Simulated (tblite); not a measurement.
Start geometry of `C=CCC1=C[C@@H](C)[SiH2]C1` from a force field or distance geometry (Å):
```
atom  x, y, z in Å
C1     3.6256   -0.4771    0.9180
C2     2.5922   -0.6683    0.0637
C3     1.8613    0.4210   -0.6271
C4     0.3940    0.4468   -0.2638
C5    -0.6033    0.0909   -1.0892
C6    -2.0478    0.1635   -0.6206
C7    -2.7366   -1.1876   -0.7236
Si8   -1.8832    0.8425    1.2061
C9     0.0237    0.9021    1.1427
H10    3.9697    0.5213    1.1628
H11    4.1126   -1.3158    1.3914
H12    2.2729   -1.6944   -0.1354
H13    1.9614    0.2758   -1.7012
H14    2.2935    1.4057   -0.4139
H15   -0.4065   -0.2220   -2.1128
H16   -2.5874    0.9125   -1.1961
H17   -2.7812   -1.5220   -1.7590
H18   -2.2161   -1.9697   -0.1443
H19   -3.7653   -1.1311   -0.3371
H20   -2.3856   -0.1448    2.2054
H21   -2.5020    2.1958    1.3340
H22    0.4349    0.2447    1.9063
H23    0.3687    1.9372    1.3282
```

Task: What comes out of this run: GFN2-xTB geometry optimisation, gas phase in tblite?

Result: 
```
atom  x, y, z in Å
C1     3.535   -0.481    0.933
C2     2.539   -0.666    0.087
C3     1.839    0.432   -0.655
C4     0.382    0.473   -0.278
C5    -0.611    0.133   -1.085
C6    -2.030    0.183   -0.592
C7    -2.693   -1.189   -0.719
Si8   -1.860    0.817    1.207
C9     0.041    0.910    1.122
H10    3.931    0.501    1.138
H11    4.004   -1.300    1.451
H12    2.157   -1.661   -0.102
H13    1.929    0.253   -1.730
H14    2.309    1.391   -0.420
H15   -0.440   -0.197   -2.101
H16   -2.595    0.881   -1.220
H17   -2.678   -1.531   -1.754
H18   -2.168   -1.923   -0.112
H19   -3.727   -1.147   -0.386
H20   -2.346   -0.146    2.198
H21   -2.498    2.121    1.412
H22    0.544    0.260    1.841
H23    0.429    1.914    1.301
```

The energy falls by 0.171 eV over 60 L-BFGS steps, the largest force on an atom goes from 2.21 to 0.010 eV/Å, and the atoms move by 0.071 Å rms after alignment. The bond that changes most is C6–Si8 (sp3 carbon bound to silicon to SiH2 silicon), which shortens by 0.041 Å. Bonds longer at the end by more than 0.005 Å: 4 of 23; shorter: 14. Among the angles that change most is Si8–C6–H16, from 107.3° to 111.9°. Rotational constants go from 2529, 751.9, 657.9 to 2545, 774.8, 679.3 MHz. The orientation of the end geometry is arbitrary; only internal coordinates are fixed.

Its GFN2-xTB frequencies are all real (lowest 31 cm⁻¹). The numbers are those of one conformer. 3 starts were optimised and ended at 0.00, 0.01 and 0.50 kcal/mol (GFN2-xTB); the lowest of these is shown.

These are computed values.

Wall time of the runs with 23 atoms in the input: GFN2-xTB geometry optimisation, 0.88 s; GFN2-xTB harmonic vibrations run, 1.9 s. They ran on one thread of Arm Neoverse N1. Each time covers all that its run computed. The hosts were shared, so the times are rough.
